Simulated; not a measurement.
Correlation energies from several functionals, in hartree. Species: Yb [Xe] 4f14 6s2; Sc3+ [Ar]; Pd [Kr] 4d10; Rn3+ [Hg] 6p3. All-electron calculation, non-relativistic Kohn-Sham, exchange-only LDA, spin-polarised, spherical densities, point nucleus. Program: a radial shooting solver on a logarithmic mesh with Libxc functionals. Every spin shell is full or empty, so the densities are truly spherical. Functionals are evaluated on that one density, not self-consistently.

| functional | Yb | Sc3+ | Pd | Rn3+ |
|---|---|---|---|---|
| PW92 | -7.1067 | -1.5495 | -4.3376 | -8.8231 |
| VWN5 | -7.1363 | -1.5568 | -4.3566 | -8.8590 |
| PZ | -7.1103 | -1.5466 | -4.3355 | -8.8298 |
| Chachiyo | -7.0247 | -1.5238 | -4.2783 | -8.7290 |
| P86 | -4.6498 | -0.85914 | -2.7305 | -5.8359 |
| AM05 | -6.6734 | -1.4113 | -4.0333 | -8.3282 |
| TPSS | -4.1241 | -0.75669 | -2.4110 | -5.1885 |
| revTPSS | -4.1643 | -0.77198 | -2.4420 | -5.2295 |
| SCAN | -4.1959 | -0.73727 | -2.4175 | -5.2230 |
| B95 | -5.1126 | -0.90441 | -2.9180 | -6.4820 |
| Tao-Mo | -4.0248 | -0.69826 | -2.3244 | -5.0802 |

Time and hardware: 4 timed runs behind this took 0.17 to 0.43 s of wall time each, on one thread (processor not recorded).
